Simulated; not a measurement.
Geometry optimisation, RKS PBE-D4/def2-SVP.

Input file:

```yaml
crystal:
  periodic: [false, false, false]
  atoms:
    - { symbol: Ga, position_ang: [0.0, 0.0, 0.0] }
    - { symbol: H, position_ang: [1.0752, 0.0, 1.406] }
    - { symbol: O, position_ang: [1.9596, 0.0, 0.3462] }
    - { symbol: H, position_ang: [2.2595, -0.9519, 0.1913] }
    - { symbol: Cl, position_ang: [-1.9398, 0.0, -1.12] }
basis:
  gaussian: { orbitals: def2-SVP }
hamiltonian:
  xc: pbe
  dispersion: d4
relax:
  f_tol: 0.15
  max_steps: 25
  restrain:
    - { distance: [1, 2], at: 1.01, k: 30.0 }
    - { distance: [0, 1], at: 2.77, k: 30.0 }
    - { distance: [0, 2], at: 2.99, k: 30.0 }
output:
  orbitals: {}
```

Run as:

```bash
$ dft run input.yaml --threads 1 --pin off --max-ram 2048MiB --backend cpu --events-out ev --progress --plain --runs-dir out
```

Where does it end, and by what steps?

It did not converge within its limit. The restraints hold the end off the free minimum; the threshold counts their pulls, which the force column leaves out. Restrained pairs: H2–O3 (1.38 → 0.99 Å), Ga1–H2 (1.77 → 2.79 Å), Ga1–O3 (1.99 → 2.98 Å). After 24 steps the energy has fallen by 2.441 eV (the restraints' own energy left out); Cl5 moved furthest, 1.36 Å.

| step | energy less start (eV) | largest force component (eV/Å) | accepted |
| --- | --- | --- | --- |
| 0 | 0.0000 | 1.683 | yes |
| 1 | -0.0009 | 2.990 | yes |
| 2 | 0.0238 | 6.434 | yes |
| 3 | -1.0249 | 5.858 | yes |
| 4 | -1.9200 | 2.024 | yes |
| 5 | -2.1125 | 1.117 | yes |
| 6 | -2.1861 | 0.600 | yes |
| 7 | -2.2391 | 0.533 | yes |
| 8 | -2.2657 | 0.474 | yes |
| 9 | -2.2941 | 0.651 | yes |
| 10 | -2.3147 | 0.601 | yes |
| 11 | -2.3103 | 0.902 | no |
| 12 | -2.3224 | 0.570 | yes |
| 13 | -2.3244 | 0.584 | yes |
| 14 | -2.3270 | 0.615 | yes |
| 15 | -2.3359 | 0.546 | yes |
| 16 | -2.3018 | 1.505 | no |
| 17 | -2.3390 | 0.500 | yes |
| 18 | -2.3427 | 0.592 | yes |
| 19 | -2.3469 | 0.963 | yes |
| 20 | -2.3555 | 1.105 | yes |
| 21 | -2.3878 | 0.685 | yes |
| 22 | -2.4218 | 0.684 | yes |
| 23 | -2.4409 | 0.854 | yes |
| 24 | -2.4345 | 0.900 | no |

```xyz
5
Properties=species:S:1:pos:R:3
Ga -1.000 0.448 0.756
H 1.532 -0.639 1.160
O 1.938 0.019 0.540
H 1.575 -0.284 -0.336
Cl -0.691 -0.495 -1.297
```

The run took 44 s on 1 thread of Arm Neoverse V1 (shared host), peak memory 0.13 GiB.
